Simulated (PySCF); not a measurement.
The aim was a calculation of C$_{2}$H$_{9}$BGe (SMILES C[B](C)[GeH3]), singlet, geometry from GFN2-xTB with CASSCF(2,3)/STO-3G run with PySCF.

Here is a job for PySCF.
```python
from pyscf import gto, scf, mcscf
import numpy

mol = gto.Mole()
mol.atom = '''
    B    -0.92318265    0.15978769    0.34625568
    Ge    0.95046812   -0.15671544   -0.35032519
    H     1.27549768   -1.57684600   -0.70628652
    H     1.34499622    0.59048140   -1.58921276
    H     2.05849706    0.17377299    0.60476468
    C    -1.40828865   -0.60524457    1.62586246
    H    -1.67427166   -1.62245644    1.32800016
    H    -2.28727914   -0.17988234    2.10673760
    H    -0.62607692   -0.71524268    2.37704301
    C    -1.86694732    1.14977532   -0.41835440
    H    -2.89502330    1.18140724   -0.06287964
    H    -1.88284987    0.93683849   -1.48843457
    H    -1.46114065    2.16069833   -0.33565240
'''
mol.basis = 'sto-3g'
mol.verbose = 4
mol.build()

mf = scf.RHF(mol)
mf.kernel()
mc = mcscf.CASSCF(mf, 2, 3)
mc.fix_spin_(ss=0.0)
mc.kernel()
occ = numpy.linalg.eigvalsh(mc.fcisolver.make_rdm1(mc.ci, mc.ncas, mc.nelecas))[::-1]
ss = mc.fcisolver.spin_square(mc.ci, mc.ncas, mc.nelecas)[0]
print('natural occupations', occ.round(4), ' <S^2>', round(ss, 4))
```

Output, abridged:

```
ecp = {}

******** <class 'pyscf.scf.hf.RHF'> ********
method = RHF
initial guess = minao
damping factor = 0
level_shift factor = 0
DIIS = <class 'pyscf.scf.diis.CDIIS'>
diis_start_cycle = 1
diis_space = 8
diis_damp = 0
SCF conv_tol = 1e-09
SCF conv_tol_grad = None
SCF max_cycles = 50
direct_scf = True
direct_scf_tol = 1e-13
Set gradient conv threshold to 3.16228e-05
Initial guess from minao.
init E= -2153.76987442555
  HOMO = -0.408577549113327  LUMO = -0.0480459553563916  gap/eV = 9.81056
cycle= 1 E= -2156.11269924467  delta_E= -2.34  |g|= 0.453  |ddm|= 3.88
  HOMO = -0.282354769720332  LUMO = 0.235760875589048  gap/eV = 14.09864
cycle= 2 E= -2156.20134463146  delta_E= -0.0886  |g|= 0.0723  |ddm|= 0.879
  HOMO = -0.333906551688821  LUMO = 0.235555121965402  gap/eV = 15.49584
cycle= 3 E= -2156.20424338118  delta_E= -0.0029  |g|= 0.0183  |ddm|= 0.149
  HOMO = -0.336475812023825  LUMO = 0.23723305339896  gap/eV = 15.61141
cycle= 4 E= -2156.20447120538  delta_E= -0.000228  |g|= 0.00167  |ddm|= 0.0518
  HOMO = -0.335906235838733  LUMO = 0.238339582757344  gap/eV = 15.62602
cycle= 5 E= -2156.20447321147  delta_E= -2.01e-06  |g|= 0.000342  |ddm|= 0.00396
  HOMO = -0.336078141909987  LUMO = 0.238170705979588  gap/eV = 15.62611
cycle= 6 E= -2156.20447329383  delta_E= -8.24e-08  |g|= 6.75e-05  |ddm|= 0.00088
  HOMO = -0.336086804693346  LUMO = 0.238185195184664  gap/eV = 15.62674
cycle= 7 E= -2156.20447329773  delta_E= -3.9e-09  |g|= 1.9e-05  |ddm|= 0.000177
  HOMO = -0.336084015487455  LUMO = 0.238188869066209  gap/eV = 15.62676
cycle= 8 E= -2156.20447329815  delta_E= -4.17e-10  |g|= 6.73e-06  |ddm|= 5.03e-05
  HOMO = -0.336084646154939  LUMO = 0.238187327153998  gap/eV = 15.62674
Extra cycle  E= -2156.2044732982  delta_E= -4.82e-11  |g|= 3.57e-06  |ddm|= 1.3e-05
converged SCF energy = -2156.2044732982
Traceback (most recent call last):
  File "input.py", line 28, in <module>
  File "site-packages/pyscf/mcscf/mc1step.py", line 870, in kernel
  File "site-packages/pyscf/mcscf/casci.py", line 875, in check_sanity
  File "site-packages/pyscf/mcscf/casci.py", line 825, in ncore
AssertionError
```

**Question.** Why isn't this the intended calculation, and what should change?

**Answer.** The numbers of orbitals and electrons are swapped; PySCF takes orbitals first. The run stops with an error: `AssertionError`. Mend: CASSCF(mf, 3, 2).
```diff
 mf.kernel()
-mc = mcscf.CASSCF(mf, 2, 3)
+mc = mcscf.CASSCF(mf, 3, 2)
 mc.fix_spin_(ss=0.0)
```
The mended run converges to -2156.21572 Eh.
